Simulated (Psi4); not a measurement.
CHO₃ (SMILES O=C([O-])O), charge -1, singlet, at a GFN2-xTB geometry (a gas-phase anion).

Psi4 was given this input:
```
memory 2 GB

molecule mol {
-1 1
  O     1.133934   -0.595474    0.060069
  C    -0.172049    0.046248   -0.010546
  O    -0.117490    1.273465    0.033117
  O    -1.108087   -0.728969   -0.101257
  H     1.765446    0.130336    0.127853
}

set basis 6-31g*
set reference rks

energy('wb97x-v')
print_variables()
```

Task: What does this run give for the number of basis functions, total energy?

Result: 
```
Property                         Result
-------------------------  ------------
number of basis functions            62
total energy               -264.3383 Eh
```
